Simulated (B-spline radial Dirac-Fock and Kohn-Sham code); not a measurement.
Level of theory: ΔSCF Dirac-Fock with Breit, self-energy and vacuum polarisation, finite nucleus, configuration average; a radial B-spline solver. No correlation.

Question: An atom or ion in its tabulated ground configuration has these computed binding energies (the last is its least bound level). Which is it?

```tsv
level	binding energy (eV)
1s	116159.5
2s	28240.3
2p	25475.8
```

Answer: Ac⁸¹⁺: Z = 89 with 8 electrons, [He] 2s2 2p4. The hydrogen-like estimate √(E/Ry) = 92.4 for the K level lies 3.4 above Z (screening lowers it, relativity raises it); the outermost level, at 25475.8 eV, fixes the charge.

Question: An atom or ion in its tabulated ground configuration has these computed binding energies (the last is its least bound level). Which is it?

| level | binding energy (eV) |
| --- | --- |
| K | 61278.8 |
| L1 | 11970.2 |
| L2 | 11474.5 |
| M3 | 3627.5 |
| M4 | 3277.2 |
| M5 | 3230.1 |
| N1 | 1944.8 |

Answer: Tm⁴⁰⁺: Z = 69 with 29 electrons, [Ar] 3d10 4s1. The hydrogen-like estimate √(E/Ry) = 67.1 for the K level lies 1.9 below Z (screening lowers it, relativity raises it); the outermost level, at 1944.8 eV, fixes the charge.

Question: Identify the element and charge state from the binding energies below (tabulated ground configuration; the least bound level is included).

```csv
level,binding energy (eV)
2s,29102.2
3d3/2,6886.4
3d5/2,6633.9
4p3/2,3352.0
4d3/2,3052.3
4d5/2,2976.1
4f,2617.0
```

Answer: Es⁴⁹⁺: Z = 99 with 50 electrons, [Kr] 4d10 4f4.

Question: An atom or ion in its tabulated ground configuration has these computed binding energies (the last is its least bound level). Which is it?

| level | binding energy (eV) |
| --- | --- |
| 1s | 165873.1 |
| 2p3/2 | 28431.2 |
| 3p1/2 | 12796.3 |
| 3p3/2 | 10917.2 |
| 3d5/2 | 9928.2 |
| 4s | 6474.8 |
| 4p | 5849.2 |

Answer: Db⁷³⁺: Z = 105 with 32 electrons, [Ar] 3d10 4s2 4p2. The hydrogen-like estimate √(E/Ry) = 110.4 for the K level lies 5.4 above Z (screening lowers it, relativity raises it); the outermost level, at 5849.2 eV, fixes the charge.

Question: An atom or ion in its tabulated ground configuration has these computed binding energies (the last is its least bound level). Which is it?

```
level  binding energy (eV)
   1s              44828.7
   2s               8353.8
2p1/2               7951.8
3p1/2               2552.5
3p3/2               2442.8
3d3/2               2157.1
3d5/2               2133.7
```

Answer: Nd³²⁺: Z = 60 with 28 electrons, [Ar] 3d10. The hydrogen-like estimate √(E/Ry) = 57.4 for the K level lies 2.6 below Z (screening lowers it, relativity raises it); the outermost level, at 2133.7 eV, fixes the charge.
